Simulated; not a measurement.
Ideal-gas functions of `I[SiH](I)I` at 400 K and 1 bar, from a frequency run at PBE0-D4/def2-TZVP.

Molar mass 409.81 g/mol, point group C3v (symmetry number 3), electronic degeneracy 1, moments of inertia 1030.031, 1030.047, 2020.103 u Å². Harmonic wavenumbers (cm⁻¹, unscaled): 73, 73, 118, 289, 407, 407, 725, 725, 2261.

Use S(trans) = R[1.5 ln M + 2.5 ln T − 1.1517]; rotational temperatures θ = 24.2544 K / I; S(rot) = R[ln(√π/σ · √(T³/θAθBθC)) + 1.5]; for each mode x = 1.438777 ν̃/T, S = R[x/(eˣ − 1) − ln(1 − e⁻ˣ)] and H = RT x/(eˣ − 1); 1 cm⁻¹ = 0.0119627 kJ/mol; R = 8.31446 J/(mol·K).

Q: By hand: the entropy, in J/(mol·K).

A: Translation 190.0. Rotation: θ = 0.0235, 0.0235, 0.012 K, giving 132.4. Vibration, mode by mode: 19.46, 19.46, 15.50, 8.36, 5.85, 5.85, 2.36, 2.36, 0.02, in all 79.2. Electronic 0.0. Sum 401.6 J/(mol·K).

Q: By hand: H − E and G − E in kJ/mol, counted from the electronic energy.

A: Zero-point energy ½ × 5078 × 0.0119627 = 30.4; thermal vibration 14.7; translation, rotation and pV give 4 RT = 13.3. H − E = 58.4 kJ/mol, and G − E = 58.4 − 400 × 401.6/1000 = -102.2 kJ/mol.

Vibration gives 20 % of the entropy, 54.4 J/(mol·K) of it from the modes under 150 cm⁻¹: soft modes count most, and the harmonic formula is weakest for them.

Wall-clock times of runs on this molecule (5 atoms): PBE0-D4/def2-TZVP relaxation, 20 s; PBE0-D4/def2-TZVP vibrational analysis, 66 s. They ran on 4 threads of Intel Xeon 6975P-C. The hosts were shared with other jobs. The program was a development build.
